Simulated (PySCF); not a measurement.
Several orderings of computed values.

Species are written as SMILES; each is one conformer at its optimised geometry, gas phase, non-relativistic unless stated; the electronic structure was computed with PySCF and density fitting.

The conformers computed, where there is a choice (atom-mapped SMILES and torsion angles):
- `[CH2:1]=[CH:2]/[C:3]([CH3:4])=[C:5](\[C:6](=[O:7])[F:8])[C:9]([F:10])([F:11])[F:12]`: C1–C2–C3–C4 -31°, C3–C5–C6–O7 -23°, C3–C5–C9–F10 164°
- `[CH3:1][CH2:2][CH2:3][NH:4]/[N:5]=[CH:6]/[C:7]([F:8])([F:9])[F:10]`: C1–C2–C3–N4 180°, C2–C3–N4–N5 -95°, C3–N4–N5–C6 169°, N5–C6–C7–F8 -103°
- `[CH2:1]=[C:2]([CH3:3])[PH:4][SiH:5]([CH3:6])[CH3:7]`: C1–C2–P4–Si5 95°, C2–P4–Si5–C6 -71°
- `[CH3:1][S@:2](=[O:3])[CH2:4][S:5]([CH3:6])(=[O:7])=[O:8]`: C1–S2–C4–S5 69°, S2–C4–S5–C6 64°
- `[CH3:1]/[CH:2]=[C:3](\[C:4](=[O:5])[F:6])[c:7]1[cH:8][cH:9][cH:10][cH:11][cH:12]1`: C2–C3–C4–O5 17°, C2–C3–C7–C8 47°
- `[CH:1]#[C:2][CH2:3][C@@:4]([F:5])([SiH2:6][CH3:7])[C:8](=[CH2:9])[CH3:10]`: C2–C3–C4–F5 73°, C3–C4–Si6–C7 -65°, C3–C4–C8–C9 130°
- `[SiH3:1][O:2][SiH2:3][S:4][CH2:5][CH:6]1[CH2:7][CH2:8]1`: Si1–O2–Si3–S4 40°, O2–Si3–S4–C5 35°, Si3–S4–C5–C6 66°, S4–C5–C6–C7 75°
- `[SiH3:1][CH:2]([SiH3:3])[SiH2:4][N:5]([SiH3:6])[SiH2:7][Cl:8]`: Si1–C2–Si4–N5 -60°, C2–Si4–N5–Si6 104°, Si4–N5–Si7–Cl8 95°

The conformers of `C=NC[SiH2][Si@@H](O)C[SiH3]` and `[H]/N=C\CC[Si@@H](N)O[SiH3]` aren't listed.

Task: Rank by dipole moment, lowest first (PBE0/pcSseg-1 at GFN2-xTB geometries).
A. `C(N/N=C/C(F)(F)F)CC`
B. `Fc1cccc(Cl)n1`
C. `C/C(=C(\C(F)(F)F)C(F)=O)C=C`
D. `c1ccn2cncc2c1`
E. `C=C(C)P[SiH](C)C`
F. `C[S@](=O)CS(C)(=O)=O`

Result: E (1.13 D), F (2.90 D), D (3.43 D), B (3.78 D), C (4.49 D), A (4.99 D).

Task: Give the two extremes of that set in atomic units.

Result: `C=C(C)P[SiH](C)C`: 0.44 au; `CCCN/N=C/C(F)(F)F`: 1.96 au.

Task: Rank by smallest rotational constant, lowest first (GFN2-xTB).
A. `C[S@](=O)CS(C)(=O)=O`
B. `O([SiH2]SCC1CC1)[SiH3]`
C. `C#CC[C@@](F)([SiH2]C)C(=C)C`
D. `CCCN/N=C/C(F)(F)F`
E. `C/C=C(\C(=O)F)c1ccccc1`
F. `c1ccn2cncc2c1`
G. `C=C(C)P[SiH](C)C`

Result: D (0.445 GHz), E (0.516 GHz), B (0.588 GHz), C (0.722 GHz), G (0.935 GHz), A (0.992 GHz), F (1.207 GHz).

Task: Rank by HOMO energy, lowest first (PBE0/pcSseg-1 at GFN2-xTB geometries).
A. `[SiH3]C([SiH3])[SiH2]N([SiH3])[SiH2]Cl`
B. `C[S@](=O)CS(C)(=O)=O`
C. `C=C(C)P[SiH](C)C`
D. `C(S[SiH2]O[SiH3])C1CC1`
E. `C=NC[SiH2][Si@@H](O)C[SiH3]`

Result: A (-7.74 eV), E (-7.59 eV), B (-7.23 eV), D (-6.79 eV), C (-6.59 eV).

Task: Rank by HOMO–LUMO gap, highest first (PBE0/pcSseg-1 at GFN2-xTB geometries).
A. `C=C(C)P[SiH](C)C`
B. `C=C/C(C)=C(\C(=O)F)C(F)(F)F`
C. `CCCN/N=C/C(F)(F)F`
D. `[Si@@H](CC/C=N\[H])(O[SiH3])N`
E. `C=NC[SiH2][Si@@H](O)C[SiH3]`
F. `[SiH3]C([SiH3])[SiH2]N([SiH3])[SiH2]Cl`
G. `n1cc2ccccn2c1`

Result: F (7.45 eV), D (7.28 eV), E (6.82 eV), A (6.58 eV), C (6.39 eV), B (5.29 eV), G (4.72 eV).

Time and hardware: 12 timed runs behind this (PBE0/pcSseg-1 NMR shielding; inputs of 11 to 23 atoms) needed 14 s to 2.8 min of wall time each (median 58 s), on one thread of various AMD EPYC, Arm Neoverse and Intel Xeon processors (where recorded). Some hosts were shared, so the times are rough.
